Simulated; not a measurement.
Results of a calculation; reference values are marked as such.
The einsteinium ion Es38+, configuration [Kr] 4d10 4f14 5s1.

Code: a radial shooting solver on a logarithmic mesh with Libxc functionals. Model: scalar-relativistic Kohn-Sham, PBEsol, spin-polarised, spherical densities, finite nucleus; open shells are filled with parallel spins first (spin-orbit coupling, left out, can overturn this in heavy ions); Fermi nuclear charge, rms radius 5.85 fm (estimated from 0.836 A^(1/3) + 0.57 fm).

Energy parts (eV):
total: -899589.73
kinetic: 1096699.24
electron-nucleus: -2230036.95
Hartree: 246832.72
exchange-correlation: -13084.74

Orbitals (lengths in bohr, moments of r in powers of bohr):
orbital,occ.,eigenvalue (eV),<1/r>
1s up,1,-140259.2,140.8
1s down,1,-140258.6,140.8
2s up,1,-28036.05,33.26
2s down,1,-28035.69,33.26
2p up,3,-22897.03,26.57
2p down,3,-22896.70,26.57
3s up,1,-8168.540,12.19
3s down,1,-8168.199,12.19
3p up,3,-6763.412,10.34
3p down,3,-6763.072,10.34
3d up,5,-5682.809,9.502
3d down,5,-5682.475,9.502
4s up,1,-3045.803,5.400
4s down,1,-3045.190,5.400
4p up,3,-2580.957,4.674
4p down,3,-2580.188,4.676
4d up,5,-2164.678,4.246
4d down,5,-2163.764,4.249
4f up,7,-1747.006,3.936
4f down,7,-1746.116,3.939
5s up,1,-1520.685,2.755
5s down,0,-1516.829,2.757

The highest occupied level is 5s up at -1520.7 eV. The density falls to 0.001 e/bohr^3 at r = 1.11 bohr. Summed over all electrons, <r^2> = 4.031 bohr^2, which gives a Langevin (diamagnetic) susceptibility term of -3.19 x 10^-6 cm^3/mol. The electron density at the nucleus is 1.253e+07 e/bohr^3 (large components only). The spin density at the nucleus is 19200 e/bohr^3 (1s 54, 2s 15, 3s 6, 4s -13, 5s 19137). Spin moment in Bohr magnetons: 1.

Cost: the run behind this took 0.21 s of wall time on one thread (processor not recorded).
